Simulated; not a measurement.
`[CH3][Al]([CH3])[Cl]` + `NC(O)O` → `COC(N)O` + `[CH3][AlH][Cl]`  (substitution at a C–Al bond)

Computed with an electronic-structure code on PBE0-D4/def2-TZVP structures; ΔE is electronic, products minus reactants. CCSD(T)/CBS adds triple-zeta CCSD(T) − MP2 to the extrapolated MP2 energy (def2 sets, frozen cores). Functionals use def2-TZVPP. Each species was taken in one conformer, which may not be the lowest.

```
             level  ΔE (kcal/mol)
         r2SCAN-D4           22.8
           PBE0-D4           22.7
               PBE           22.6
              PBE0           22.7
    MP2/def2-QZVPP           23.9
SCS-MP2/def2-QZVPP           22.2
      HF/CBS(def2)           18.7
    CCSD/CBS(def2)           22.6
```

Question: What does CCSD(T)/CBS give? (An estimate is asked.)

Answer: the program gave: +22.8 kcal/mol. The listed levels differ from it by 0.0, -0.1, -0.2, -0.1, 1.1, -0.6, -4.1, -0.2 kcal/mol.

Largest T1 diagnostic among the species: 0.011.

In def2-TZVPP, CCSD(T) changes the Hartree–Fock value by +3.2 kcal/mol (the triples alone add +0.2 kcal/mol) and MP2 changes it by +4.7 kcal/mol.

CCSD(T)/CBS has its own doubt, a few kJ/mol and more with outer-core shells, so smaller differences from it don't rank the levels.

Wall-clock times of runs on species here (7 to 12 atoms): PBE0-D4/def2-TZVPP single point (4 runs), 1.7 to 5 s each on 2 to 4 threads; PBE0-D4/def2-TZVP vibrational analysis (3 runs), 58 s to 3.2 min each on 2 threads. They ran on Arm Neoverse V2 or Intel Xeon Platinum 8488C (where recorded). Some hosts were shared with other jobs. The program was a development build.
